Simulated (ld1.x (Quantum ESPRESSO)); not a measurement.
**Plane-wave convergence, TM potential for hydrogen (H)**

| Item | Value |
| --- | --- |
| Element | hydrogen |
| Generator | ld1.x (Quantum ESPRESSO) 7.5 |
| Type | norm-conserving Troullier–Martins (Kleinman–Bylander form) |
| Functional | LDA (PZ) |
| Relativity | fully relativistic |
| Frozen core | none |
| Valence charge | 1 |
| Reference configuration | 1s1 |
| Partial waves | 2p channel at 0.4 Ry: rc 1.25 bohr; 1s (bound): rc 1.30 bohr |
| Local potential | the s channel |
| Core correction | none |

Open shells are filled in proportion to 2j + 1 (rel_dist='average').

The pseudo-atom Hamiltonian at the reference potential is diagonalised in spherical Bessel functions j_l(qr) that vanish at 20 bohr, with q² up to the cutoff. All-electron valence levels (Ry): 1s -0.4673.

Problem. How do the lowest levels (Ry) of each channel move with the cutoff, and are there ghosts?

Solution.

```
cutoff (Ry)  p1/2 #1  p1/2 #2  p3/2 #1  p3/2 #2     s #1    s #2    d #1    f #1  Σ f·Δε (mRy)
          8   0.0306   0.1008   0.0306   0.1008  -0.4199  0.0147  0.0775  0.1194          47.4
         10   0.0305   0.1007   0.0305   0.1007  -0.4330  0.0140  0.0775  0.1194          34.3
         15   0.0305   0.1007   0.0305   0.1007  -0.4506  0.0131  0.0775  0.1194          16.7
         18   0.0305   0.1007   0.0305   0.1007  -0.4584  0.0128  0.0775  0.1194           9.0
         25   0.0305   0.1007   0.0305   0.1007  -0.4640  0.0125  0.0775  0.1194           3.4
         30   0.0305   0.1007   0.0305   0.1007  -0.4659  0.0124  0.0775  0.1194           1.4
         40   0.0305   0.1007   0.0305   0.1007  -0.4671  0.0124  0.0775  0.1194           0.2
         45   0.0305   0.1007   0.0305   0.1007  -0.4672  0.0124  0.0775  0.1194           0.2
        400   0.0305   0.1007   0.0305   0.1007  -0.4673  0.0123  0.0775  0.1194           0.0
```

Result: no extra level below or beside the all-electron valence levels (p1/2, p3/2, s, d, f tested); 10 mRy is reached at 18 Ry and 1 mRy at 35 Ry.

Cost: the run behind this needed 0.2 s of wall time on one thread (processor not recorded).
